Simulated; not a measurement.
Gas-phase electronic energies from the program, PBE0-D4/def2-TZVP geometries. CCSD(T)/CBS adds triple-zeta CCSD(T) − MP2 to the extrapolated MP2 energy (def2 sets, frozen cores). Functionals use def2-TZVPP. B3LYP here is the variant with VWN-RPA as its local correlation; programs differ in this. HSE06 is defined as in plane-wave codes. One conformer a species, not always the lowest.

Consider the ligand exchange at the Al–N bond: `NC[NH][AlH2]` + `C1N[SiH2]1` → `[AlH2][N]1C[SiH2]1` + `NCN`.

`NC[NH][AlH2]`:

Cartesian coordinates in Å:
```
N 0.094 -1.842 -0.194
C 0.683 -0.555 0.131
N 0.017 0.501 -0.580
Al -0.778 1.940 0.076
H 0.637 -2.600 0.201
H -0.846 -1.903 0.179
H 1.745 -0.616 -0.145
H 0.650 -0.305 1.203
H 0.015 0.313 -1.574
H -0.789 2.110 1.651
H -1.428 2.957 -0.948
```

`C1N[SiH2]1`:

Z-matrix (Å, degrees):
```
C
Si 1 1.829
N 1 1.494 2 61.5
H 1 1.090 2 117.4 3 107.8
H 1 1.087 2 123.6 3 -101.3
H 2 1.481 1 117.8 3 -107.7
H 2 1.478 1 124.7 3 97.4
H 3 1.009 1 116.0 2 119.2
```

`[AlH2][N]1C[SiH2]1`:

```xyz
10

Al    0.892   -0.965    1.488
N     0.142   -0.103    0.144
C    -1.227    0.347   -0.246
Si    0.173    0.711   -1.361
H     2.457   -1.195    1.412
H    -0.015   -1.461    2.689
H    -1.935   -0.447   -0.481
H    -1.661    1.128    0.377
H     0.773    2.063   -1.428
H     0.402   -0.076   -2.593
```

`NCN`:

```xyz
9

N     0.425    1.154   -0.533
C     0.344   -0.261   -0.281
N    -0.827   -0.651    0.496
H    -0.471    1.489   -0.869
H     0.633    1.661    0.318
H     1.297   -0.563    0.176
H     0.276   -0.780   -1.242
H    -0.962   -1.655    0.467
H    -0.715   -0.393    1.470
```

```csv
level,ΔE (kJ/mol),difference from CCSD(T)/CBS
LDA (SPW92),-9.4,7.8
PBE-D4,-13.6,3.6
revPBE-D4,-14.2,3.0
BLYP-D4,-15.7,1.5
r2SCAN-D4,-15.4,1.8
B97M-V,-15.8,1.4
B3LYP-D4,-17.6,-0.4
r2SCAN0-D4,-17.3,-0.1
HSE06-D4,-16.4,0.8
CAM-B3LYP-D4,-17.0,0.2
ωB97X-V,-16.6,0.6
ωB97M-V,-16.2,1.0
PBE-QIDH,-18.4,-1.2
PBE,-12.8,4.4
revPBE,-14.4,2.8
BLYP,-14.6,2.6
r2SCAN,-15.3,1.9
PBE0,-15.6,1.6
B3LYP,-16.3,0.9
r2SCANh,-16.0,1.2
r2SCAN0,-17.1,0.1
HSE06,-15.7,1.5
BHLYP,-18.9,-1.7
CAM-B3LYP,-16.2,1.0
LC-ωPBE,-16.2,1.0
RPA@PBE/def2-TZVPP,-16.6,0.6
HF/def2-SVP,-29.2,-12.0
CCSD/def2-SVP,-21.4,-4.2
CCSD(T)/def2-SVP,-20.5,-3.3
HF/def2-TZVPP,-23.9,-6.7
MP2/def2-TZVPP,-19.3,-2.1
SCS-MP2/def2-TZVPP,-19.5,-2.3
CCSD/def2-TZVPP,-18.4,-1.2
CCSD(T)/def2-TZVPP,-17.6,-0.4
HF/def2-QZVPP,-24.2,-7.0
MP2/def2-QZVPP,-19.2,-2.0
SCS-MP2/def2-QZVPP,-19.4,-2.2
HF/CBS(def2),-24.2,-7.0
MP2/CBS(def2),-18.9,-1.7
CCSD/CBS(def2),-17.9,-0.7
CCSD(T)/CBS,-17.2,0
```

Largest T1 diagnostic among the species: 0.013.

At CCSD(T), def2-SVP lies −3.3 kJ/mol from the extrapolated value and def2-TZVPP −0.4 kJ/mol. From BLYP to BHLYP (50 % exact exchange), in def2-TZVPP and without D4, ΔE moves by −4.4 kJ/mol.

CCSD(T)/CBS has its own doubt, a few kJ/mol and more with outer-core shells, so smaller differences from it don't rank the levels.

Wall-clock times of runs on species here (8 to 11 atoms): BLYP-D4/def2-TZVPP single point (4 runs), 1.6 to 3.3 s each; PBE-D4/def2-TZVPP single point (4 runs), 1.9 to 3.5 s each; CAM-B3LYP-D4/def2-TZVPP single point (4 runs), 2.2 to 4.6 s each; wB97X-V/def2-TZVPP single point (4 runs), 6 to 11 s each; MP2/def2-QZVPP single point (4 runs), 14 to 30 s each; PBE0-D4/def2-TZVP vibrational analysis (4 runs), 65 s to 3.2 min each. They ran on 2 threads of Arm Neoverse V1 or Intel Xeon 6975P-C. The hosts were shared, and the program was a development build.
